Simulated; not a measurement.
Reaction (ligand exchange at the Si–C bond): `C[SiH](F)[SeH]` + NH₃ → `N[SiH](F)[SeH]` + CH₄

Gas-phase electronic energies from the program, PBE0-D4/def2-TZVP geometries. CBS: MP2 limit from def2 TZ/QZ plus the TZ coupled-cluster correction, frozen cores. This one scheme is used for every species. DFT in def2-TZVPP. B3LYP here is the variant with VWN-RPA as its local correlation; programs differ in this. HSE06 is defined as in plane-wave codes. For Se outer-core shells are correlated without core-valence functions, which leaves a few kJ/mol of doubt a bond. Scalar relativity is left out up to krypton. One conformer a species, not always the lowest.

```json
{"level": "LDA (SPW92)", "ΔE (kJ/mol)": "-61.4", "difference from CCSD(T)/CBS": "0.5"}
{"level": "B97M-V", "ΔE (kJ/mol)": "-63.8", "difference from CCSD(T)/CBS": "-1.9"}
{"level": "PBE0-D4", "ΔE (kJ/mol)": "-59.2", "difference from CCSD(T)/CBS": "2.7"}
{"level": "r2SCAN0-D4", "ΔE (kJ/mol)": "-64.5", "difference from CCSD(T)/CBS": "-2.6"}
{"level": "HSE06-D4", "ΔE (kJ/mol)": "-59.1", "difference from CCSD(T)/CBS": "2.8"}
{"level": "BHLYP-D4", "ΔE (kJ/mol)": "-68.6", "difference from CCSD(T)/CBS": "-6.7"}
{"level": "PBE-QIDH", "ΔE (kJ/mol)": "-62.7", "difference from CCSD(T)/CBS": "-0.8"}
{"level": "B3LYP", "ΔE (kJ/mol)": "-65.2", "difference from CCSD(T)/CBS": "-3.3"}
{"level": "r2SCAN0", "ΔE (kJ/mol)": "-64.7", "difference from CCSD(T)/CBS": "-2.8"}
{"level": "BHLYP", "ΔE (kJ/mol)": "-69.1", "difference from CCSD(T)/CBS": "-7.2"}
{"level": "LC-ωPBE", "ΔE (kJ/mol)": "-62.3", "difference from CCSD(T)/CBS": "-0.4"}
{"level": "MP2/def2-SVP", "ΔE (kJ/mol)": "-65.6", "difference from CCSD(T)/CBS": "-3.7"}
{"level": "CCSD/def2-SVP", "ΔE (kJ/mol)": "-64.2", "difference from CCSD(T)/CBS": "-2.3"}
{"level": "SCS-MP2/def2-TZVPP", "ΔE (kJ/mol)": "-65.1", "difference from CCSD(T)/CBS": "-3.2"}
{"level": "CCSD/def2-TZVPP", "ΔE (kJ/mol)": "-63.2", "difference from CCSD(T)/CBS": "-1.3"}
{"level": "SCS-MP2/def2-QZVPP", "ΔE (kJ/mol)": "-65.2", "difference from CCSD(T)/CBS": "-3.3"}
{"level": "CCSD(T)/CBS", "ΔE (kJ/mol)": "-61.9", "difference from CCSD(T)/CBS": "0"}
```

Largest T1 diagnostic among the species: 0.010.

From BLYP to BHLYP (50 % exact exchange), in def2-TZVPP and without D4, ΔE moves by −6.1 kJ/mol. Leaving LDA and LC-ωPBE aside and taking each functional with its dispersion term where it has one, the values, not all of them listed here, spread over 11.9 kJ/mol, from BHLYP-D4 to PBE-D4. LDA lies −4.6 kJ/mol from PBE without D4. In def2-TZVPP, CCSD(T) changes the Hartree–Fock value by +10.5 kJ/mol (the triples alone add +1.2 kJ/mol) and MP2 changes it by +8.6 kJ/mol.

CCSD(T)/CBS has its own doubt, a few kJ/mol and more with outer-core shells, so smaller differences from it don't rank the levels.

Wall times of runs on species here (4 to 9 atoms): LC-wPBE/def2-TZVPP single point (2 runs), 0.75 to 2.5 s each on 2 to 4 threads; PBE0-D4/def2-TZVPP single point (4 runs), 0.25 to 3.8 s each on 2 to 4 threads; CCSD(T)/def2-SVP single point (4 runs), 0.2 to 4.6 s each on 2 to 4 threads; CCSD(T)/def2-QZVPP single point (2 runs), 4.8 to 10 s each on 2 threads; MP2/def2-QZVPP single point (2 runs), 16 to 24 s each on 4 threads; PBE0-D4/def2-TZVP vibrational analysis (4 runs), 1.7 s to 1.9 min each on 2 to 4 threads. They ran on AMD EPYC 7R13 or Arm Neoverse V2 (where recorded). Some hosts were shared, so the times are rough. The program was a development build.
